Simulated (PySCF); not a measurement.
Members of one series of related molecules.

All values: PBE0/pcSseg-1 (PySCF) at GFN2-xTB geometries, gas phase, one conformer each.

(1) Rank by dipole moment, highest first.
A. `[CH3:1][O:2][C:3]1=[CH:4][C@@H:5]([C:6]([CH3:7])=[O:8])[SiH2:9][CH2:10]1` with C1–O2–C3–C4 1°, C4–C5–C6–C7 29°
B. `[CH2:1]=[C:2]([CH3:3])[C@@H:4]1[CH:5]=[C:6]([O:7][CH3:8])[CH2:9][SiH2:10]1` with C1–C2–C4–C5 -135°, C5–C6–O7–C8 -1°
C. `[CH3:1][CH2:2][O:3][C@H:4]1[CH:5]=[C:6]([O:7][CH3:8])[CH2:9][SiH2:10]1` with C1–C2–O3–C4 176°, C2–O3–C4–C5 166°, C5–C6–O7–C8 3°
D. `[CH3:1][O:2][C:3]1=[CH:4][C@@H:5]([C:6]([CH3:7])=[S:8])[SiH2:9][CH2:10]1` with C1–O2–C3–C4 0°, C4–C5–C6–C7 31°
E. `[CH3:1][O:2][C:3]1=[CH:4][C@@H:5]([CH2:6][Cl:7])[SiH2:8][CH2:9]1` with C1–O2–C3–C4 -4°, C4–C5–C6–Cl7 65°, C3–C4–C5–C6 -112°, C4–C5–Si8–C9 -11°, C5–Si8–C9–C3 10°, O2–C3–C9–Si8 173°
F. `[CH3:1][O:2][C:3]1=[CH:4][C@@H:5]([Cl:6])[SiH2:7][CH2:8]1` with C1–O2–C3–C4 -2°, C3–C4–C5–Cl6 -106°, C4–C5–Si7–C8 -13°, C5–Si7–C8–C3 11°, O2–C3–C8–Si7 171°

(2) Rank by the lowest Hirshfeld charge on any atom, highest value first.
A. `COC1=C[C@@H](CCl)[SiH2]C1`
B. `COC1=C[C@@H](CN)[SiH2]C1`
C. `COC1=C[C@@H](C(C)=O)[SiH2]C1`

Answers

(1) D (3.85 D), A (3.54 D), F (2.47 D), E (2.09 D), B (1.04 D), C (0.87 D).

(2) A (-0.171 e), B (-0.242 e), C (-0.258 e).

All values together:

| SMILES | formula | μ (D) | HOMO (eV) | LUMO (eV) | lowest IAO charge (e) | highest IAO charge (e) | lowest Hirshfeld charge (e) | highest Hirshfeld charge (e) |
| --- | --- | --- | --- | --- | --- | --- | --- | --- |
| COC1=C[C@@H](C(C)=S)[SiH2]C1 | C7H12OSSi | 3.85 | -5.99 | -1.65 | -0.561 (C) | +0.777 (Si) | -0.170 (S) | +0.369 (Si) |
| COC1=C[C@@H](C(C)=O)[SiH2]C1 | C7H12O2Si | 3.54 | -6.47 | -0.25 | -0.560 (C) | +0.771 (Si) | -0.258 (O) | +0.368 (Si) |
| COC1=C[C@@H](Cl)[SiH2]C1 | C5H9ClOSi | 2.47 | -6.75 | 0.06 | -0.561 (C) | +0.775 (Si) | -0.168 (C) | +0.348 (Si) |
| COC1=C[C@H](C#N)[SiH2]C1 | C6H9NOSi | 4.31 | -6.98 | 0.20 | -0.560 (C) | +0.789 (Si) | -0.249 (N) | +0.380 (Si) |
| COC1=C[C@H](C2CC2)[SiH2]C1 | C8H14OSi | 1.02 | -6.30 | 0.88 | -0.558 (C) | +0.750 (Si) | -0.171 (C) | +0.349 (Si) |
| COC1=C[C@@H](CCl)[SiH2]C1 | C6H11ClOSi | 2.09 | -6.46 | 0.51 | -0.555 (C) | +0.745 (Si) | -0.171 (C) | +0.332 (Si) |
| COC1=C[C@@H](CN)[SiH2]C1 | C6H13NOSi | 1.31 | -6.34 | 0.69 | -0.576 (N) | +0.736 (Si) | -0.242 (N) | +0.346 (Si) |
| [H]/N=C/[C@@H]1C=C(OC)C[SiH2]1 | C6H11NOSi | 2.15 | -6.57 | -0.08 | -0.560 (C) | +0.767 (Si) | -0.246 (N) | +0.363 (Si) |
| COC1=C[C@@H](C(F)F)[SiH2]C1 | C6H10F2OSi | 2.50 | -6.72 | 0.64 | -0.561 (C) | +0.761 (Si) | -0.169 (C) | +0.356 (Si) |
| C=C(C)[C@@H]1C=C(OC)C[SiH2]1 | C8H14OSi | 1.04 | -6.42 | 0.40 | -0.559 (C) | +0.756 (Si) | -0.170 (C) | +0.352 (Si) |
| CCO[C@H]1C=C(OC)C[SiH2]1 | C7H14O2Si | 0.87 | -6.45 | 0.73 | -0.554 (C) | +0.725 (Si) | -0.169 (C) | +0.335 (Si) |

Conformers: `[CH3:1][O:2][C:3]1=[CH:4][C@@H:5]([C:6]([CH3:7])=[S:8])[SiH2:9][CH2:10]1` with C1–O2–C3–C4 0°, C4–C5–C6–C7 31°; `[CH3:1][O:2][C:3]1=[CH:4][C@@H:5]([C:6]([CH3:7])=[O:8])[SiH2:9][CH2:10]1` with C1–O2–C3–C4 1°, C4–C5–C6–C7 29°; `[CH3:1][O:2][C:3]1=[CH:4][C@@H:5]([Cl:6])[SiH2:7][CH2:8]1` with C1–O2–C3–C4 -2°, C3–C4–C5–Cl6 -106°, C4–C5–Si7–C8 -13°, C5–Si7–C8–C3 11°, O2–C3–C8–Si7 171°; `[CH3:1][O:2][C:3]1=[CH:4][C@H:5]([C:6]#[N:7])[SiH2:8][CH2:9]1` with C1–O2–C3–C4 1°; `[CH3:1][O:2][C:3]1=[CH:4][C@H:5]([CH:6]2[CH2:7][CH2:8]2)[SiH2:9][CH2:10]1` with C1–O2–C3–C4 0°, C4–C5–C6–C7 86°; `[CH3:1][O:2][C:3]1=[CH:4][C@@H:5]([CH2:6][Cl:7])[SiH2:8][CH2:9]1` with C1–O2–C3–C4 -4°, C4–C5–C6–Cl7 65°, C3–C4–C5–C6 -112°, C4–C5–Si8–C9 -11°, C5–Si8–C9–C3 10°, O2–C3–C9–Si8 173°; `[CH3:1][O:2][C:3]1=[CH:4][C@@H:5]([CH2:6][NH2:7])[SiH2:8][CH2:9]1` with C1–O2–C3–C4 -1°, C4–C5–C6–N7 -171°, C5–C6–N7–H -59° and -178°; `[H]/[N:7]=[CH:6]/[C@@H:5]1[CH:4]=[C:3]([O:2][CH3:1])[CH2:9][SiH2:8]1` with C1–O2–C3–C4 -1°, C4–C5–C6–N7 -140°; `[CH3:1][O:2][C:3]1=[CH:4][C@@H:5]([CH:6]([F:7])[F:8])[SiH2:9][CH2:10]1` with C1–O2–C3–C4 0°, C4–C5–C6–F7 -69°; `[CH2:1]=[C:2]([CH3:3])[C@@H:4]1[CH:5]=[C:6]([O:7][CH3:8])[CH2:9][SiH2:10]1` with C1–C2–C4–C5 -135°, C5–C6–O7–C8 -1°; `[CH3:1][CH2:2][O:3][C@H:4]1[CH:5]=[C:6]([O:7][CH3:8])[CH2:9][SiH2:10]1` with C1–C2–O3–C4 176°, C2–O3–C4–C5 166°, C5–C6–O7–C8 3°.

Time and hardware: 11 timed runs behind this (PBE0/pcSseg-1 NMR shielding; inputs of 17 to 24 atoms) took 67 s to 2.4 min of wall time each (median 1.8 min), on one thread of Arm Neoverse N1. The hosts were shared, so the times are rough.
